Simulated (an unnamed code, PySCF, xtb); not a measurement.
Ligand exchange on a metal centre used in film growth or etching (Ti NH2-CH3). Isolated molecules, 0 K electronic values unless said otherwise. One relaxed conformer stands for each flexible species; it need not be the lowest.

Quantity: redistribution energy (mixed species minus the weighted end members), in kcal/mol.

Level 1: frozen-core CCSD(T)/def2-TZVPP // TPSS-D3(BJ)/def2-SVP (unnamed code)
Level 2: PBE-D3(BJ)/def2-TZVP // TPSS-D3(BJ)/def2-SVP (PySCF)
Level 3: HF/6-31G* (LANL2DZ on Ti) // TPSS-D3(BJ)/def2-SVP (PySCF)
Level 4: GFN2-xTB (xtb)

| species | level 2 | level 3 | level 4 |
|---|---|---|---|
| 3 of 4 NH2 replaced by CH3: [Ti(NH2)(CH3)3] | -0.74 | -1.43 | -1.02 |
| 1 of 4 NH2 replaced by CH3: [Ti(NH2)3(CH3)] | -2.05 | -2.84 | -1.80 |

**Question.** What does level 1 give for each?

**Answer.** 
- 3 of 4 NH2 replaced by CH3: [Ti(NH2)(CH3)3]: -0.93
- 1 of 4 NH2 replaced by CH3: [Ti(NH2)3(CH3)]: -2.56
